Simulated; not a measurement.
The lawrencium ion Lr+, 102 electrons, occupied as [Rn] 5f14 7s2.

Method: non-relativistic Kohn-Sham, PBE, spin-polarised, spherical densities, point nucleus; relativity is left out, which matters for an element this heavy; computed with a radial shooting solver on a logarithmic mesh with Libxc functionals.

Energy parts (eV):
part                       energy
total                  -913289.37
kinetic                 913125.58
electron-nucleus      -2166799.29
Hartree                 354663.05
exchange-correlation    -14278.71

Orbitals (lengths in bohr, moments of r in powers of bohr; r(90%) holds 90 % of the orbital's charge):
orbital  occ.  eigenvalue (eV)  r(90%)
1s          2        -127017.5  0.0261
2s          2        -22540.42  0.0935
2p          6        -21892.02  0.0829
3s          2        -5892.958   0.219
3p          6        -5567.568   0.212
3d         10        -4959.459   0.189
4s          2        -1575.284   0.448
4p          6        -1418.920   0.449
4d         10        -1125.717   0.449
4f         14        -714.5514   0.435
5s          2        -352.1143   0.889
5p          6        -287.1891   0.926
5d         10        -171.1711    1.02
6s          2         -53.4706    2.04
6p          6         -35.4962    2.33
5f         14         -31.5564    1.44
7s          2          -9.6387    5.40

The highest occupied level is 7s at -9.639 eV. Summed over all electrons, <r^2> = 81.13 bohr^2, which gives a Langevin (diamagnetic) susceptibility term of -64.3 x 10^-6 cm^3/mol. Virial ratio -V/T = 2.00018.

The run behind this took 0.51 s (wall time) on one thread (processor not recorded).
